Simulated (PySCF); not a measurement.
Members of one series of related molecules.

All values: PBE0/pcSseg-1 (PySCF) at GFN2-xTB geometries, gas phase, one conformer each.

(1) Rank by HOMO–LUMO gap, lowest first.
A. `CCCC1=CN(C)C=C1`
B. `CN1C=CC(C(F)(F)F)=C1`
C. `c1cc(NC)cn1C`
D. `CN1C=CC([S@@](C)=O)=C1`

(2) Rank by the lowest Hirshfeld charge on any atom, highest value first.
A. `Cn1ccc(C(F)(F)F)c1`
B. `CN1C=CC([S@@](C)=O)=C1`
C. `Cn1ccc(O)c1`
D. `CN1C=CC(CN)=C1`
E. `CNc1ccn(C)c1`

(3) Rank by LUMO energy, lowest first.
A. `Cn1ccc(O)c1`
B. `Cn1ccc([S@@](C)=O)c1`
C. `Cn1ccc(CN)c1`
D. `Cn1ccc(CC(F)(F)F)c1`
E. `Cn1ccc(C(F)(F)F)c1`
F. `CNc1ccn(C)c1`

Results:

(1) C (6.31 eV), D (6.70 eV), A (6.95 eV), B (7.11 eV).

(2) A (-0.115 e), E (-0.147 e), C (-0.204 e), D (-0.253 e), B (-0.373 e).

(3) E (0.36 eV), B (0.48 eV), D (0.72 eV), C (0.90 eV), A (1.06 eV), F (1.27 eV).

All values together:

```tsv
SMILES	formula	μ (D)	HOMO (eV)	LUMO (eV)	lowest IAO charge (e)	highest IAO charge (e)	lowest Hirshfeld charge (e)	highest Hirshfeld charge (e)
Cn1ccc([S@@](C)=O)c1	C6H9NOS	4.70	-6.22	0.48	-0.919 (O)	+1.128 (S)	-0.373 (O)	+0.334 (S)
CNc1ccn(C)c1	C6H10N2	1.58	-5.03	1.27	-0.361 (N)	+0.254 (H)	-0.147 (N)	+0.119 (H)
CCCc1ccn(C)c1	C8H13N	2.13	-5.89	1.06	-0.418 (C)	+0.157 (H)	-0.124 (C)	+0.057 (H)
Cn1ccc(C(F)(F)F)c1	C6H6F3N	5.29	-6.75	0.36	-0.311 (C)	+0.804 (C)	-0.115 (F)	+0.254 (C)
Cn1ccc(CC(F)(F)F)c1	C7H8F3N	4.00	-6.27	0.72	-0.310 (C)	+0.809 (C)	-0.108 (F)	+0.257 (C)
Cn1ccc(CN)c1	C6H10N2	3.55	-5.90	0.90	-0.574 (N)	+0.238 (H)	-0.253 (N)	+0.101 (H)
Cn1ccc(O)c1	C5H7NO	3.27	-5.64	1.06	-0.486 (O)	+0.361 (H)	-0.204 (O)	+0.176 (H)
```

Conformers: `[CH3:1][n:2]1[cH:3][cH:4][c:5]([S@@:6]([CH3:7])=[O:8])[cH:9]1` with C4–C5–S6–C7 75°; `[CH3:1][NH:2][c:3]1[cH:4][cH:5][n:6]([CH3:7])[cH:8]1` with C1–N2–C3–C4 -160°; `[CH3:1][CH2:2][CH2:3][c:4]1[cH:5][cH:6][n:7]([CH3:8])[cH:9]1` with C1–C2–C3–C4 66°, C2–C3–C4–C5 75°; `[CH3:1][n:2]1[cH:3][cH:4][c:5]([CH2:6][C:7]([F:8])([F:9])[F:10])[cH:11]1` with C4–C5–C6–C7 -88°; `[CH3:1][n:2]1[cH:3][cH:4][c:5]([CH2:6][NH2:7])[cH:8]1` with C4–C5–C6–N7 91°, C5–C6–N7–H 59° and -58°; `[CH3:1][n:2]1[cH:3][cH:4][c:5]([OH:6])[cH:7]1` with C4–C5–O6–H 180°.

Time and hardware: 7 timed runs behind this (PBE0/pcSseg-1 NMR shielding; inputs of 14 to 22 atoms) needed 25 to 73 s of wall time each (median 51 s), on one thread of various Arm Neoverse and Intel Xeon processors (where recorded). Some hosts were shared with other jobs.
